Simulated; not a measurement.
Reactions of C$_{2}$H$_{9}$BOSi, SMILES `BOC[SiH2]C`.

Gas-phase electronic energies from the program, PBE0-D4/def2-TZVP geometries. CCSD(T)/CBS adds triple-zeta CCSD(T) − MP2 to the extrapolated MP2 energy (def2 sets, frozen cores). This one scheme is used for every species, atoms too. Open shells (•) are unrestricted, without spin–orbit coupling. Spin–orbit coupling would lower the free atoms: a little for B, C, O, Si. For Br, Ge, Li outer-core shells are correlated without core-valence functions, so the limit isn't a true one: a few kJ/mol of doubt a bond, and 10 to 20 or more in all where bonds break to atoms. Scalar relativity is left out up to krypton. Each species was taken in one conformer, which may not be the lowest.

(1) Order these by ΔE at CCSD(T)/CBS, lowest first. (Estimate.)
A. `BOC[SiH2]C` → `BO[SiH2]C` + `[CH2]` (triplet)
B. `BOC[SiH2]C` + HCl → `BOC[SiH2]Cl` + CH₄
C. `BOC[SiH2]C` + `[Li][SH]` → `[Li][S]C` + `BOC[SiH3]`
D. `BOC[SiH2]C` + `[CH3][GeH]([SH])[Cl]` → `C[S][GeH]([CH3])[Cl]` + `BOC[SiH3]`
E. `BOC[SiH2]C` + HBr → `C[SiH2]CBr` + `BO`
F. `BOC[SiH2]C` → B• + 2 C• + 9 H• + O• + Si•

Largest T1 diagnostic: 0.014, for `BOC[SiH3]`.

## Answers

(1) B (-1.06 eV), E (-0.51 eV), D (+0.65 eV), C (+0.88 eV), A (+2.91 eV), F (+53.28 eV).

Wall times of runs on species here: PBE0-D4/def2-TZVP vibrational analysis (13 runs), 1.5 s to 3.7 min each. They ran on 2 to 4 threads of various AMD EPYC, Arm Neoverse and Intel Xeon processors (where recorded), plus one NVIDIA H100 GPU for 2 of the runs. Some shared hosts and GPUs; development build.
